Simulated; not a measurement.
`CB(C)[SiH2]N` + `CS[SiH2]O` → `CS[SiH2][SiH2]N` + `CB(C)O`  (redistribution)

Isolated molecules relaxed with PBE0-D4/def2-TZVP; ΔE leaves out vibrations. CCSD(T)/CBS adds triple-zeta CCSD(T) − MP2 to the extrapolated MP2 energy (def2 sets, frozen cores). DFT in def2-TZVPP. Each species was taken in one conformer, which may not be the lowest.

| level | ΔE (kJ/mol) |
| --- | --- |
| PBE-D4 | -82.4 |
| PBE0-D4 | -80.7 |
| ωB97X-V | -73.2 |
| HF/def2-TZVPP | -61.6 |
| SCS-MP2/def2-TZVPP | -68.0 |
| CCSD(T)/def2-TZVPP | -73.1 |
| SCS-MP2/def2-QZVPP | -66.9 |
| CCSD/CBS(def2) | -69.7 |

**Question.** What does CCSD(T)/CBS give? (Best estimate.)

**Answer.** The program gave: -71.9 kJ/mol. The listed levels differ from it by -10.5, -8.8, -1.3, 10.3, 3.9, -1.2, 5.0, 2.2 kJ/mol.

Largest T1 diagnostic among the species: 0.011.

In def2-TZVPP, CCSD(T) changes the Hartree–Fock value by −11.5 kJ/mol (the triples alone add −2.2 kJ/mol) and MP2 changes it by −9.5 kJ/mol. The D4 term adds −5.0 kJ/mol with B3LYP and −2.8 kJ/mol with PBE0; it sums over pairs of atoms, weighted by their polarisabilities, and B3LYP, whose exchange is more repulsive, gets the larger term.

B3LYP here is the variant with VWN-RPA as its local correlation; programs differ in this.

CCSD(T)/CBS has its own doubt, a few kJ/mol and more with outer-core shells, so smaller differences from it don't rank the levels.

Wall times of runs on species here (10 to 15 atoms): PBE-D4/def2-TZVPP single point (4 runs), 2.8 to 3.8 s each on 2 to 4 threads, plus one NVIDIA H100 GPU for one of the runs; PBE0-D4/def2-TZVP vibrational analysis (3 runs), 3 to 3.3 min each on 2 to 4 threads. They ran on AMD EPYC 7R13 or Arm Neoverse V1 (where recorded). Some hosts and some GPUs were shared, so the times are rough. The program was a development build.
